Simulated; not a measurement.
`O[SiH2]/C=C\[SiH2]O` + `S[SiH2]Cl` → `O[SiH2]S[SiH2]Cl` + `C=C[SiH2]O`  (ligand exchange at the Si–C bond)

Gas-phase electronic energies from the program, PBE0-D4/def2-TZVP geometries. CCSD(T)/CBS is the MP2 limit (def2-TZVPP, def2-QZVPP) plus CCSD(T) − MP2 in def2-TZVPP, frozen cores. One conformer a species, not always the lowest.

```csv
species,CCSD(T)/CBS(def2) energy (Eh)
`O[SiH2]/C=C\[SiH2]O`,-809.50287
`S[SiH2]Cl`,-1148.50980
`O[SiH2]S[SiH2]Cl`,-1514.04803
`C=C[SiH2]O`,-443.99110
```

**Question.** Work out ΔE.

**Answer.** ΔE = (-1514.04803) + (-443.99110) − (-809.50287) − (-1148.50980) = -0.02646 Eh = -16.6 kcal/mol.

Largest T1 diagnostic among the species: 0.012.

From PBE to PBE0 (25 % exact exchange), in def2-TZVPP and without D4, ΔE moves by −0.9 kcal/mol. In def2-TZVPP, CCSD(T) changes the Hartree–Fock value by +2.4 kcal/mol (the triples alone add +0.2 kcal/mol) and MP2 changes it by +1.0 kcal/mol.

Wall times of runs on species here: PBE0-D4/def2-TZVP vibrational analysis (2 runs), 44 s to 4 min each. They ran on 2 threads (processor not recorded). Development build of the program.
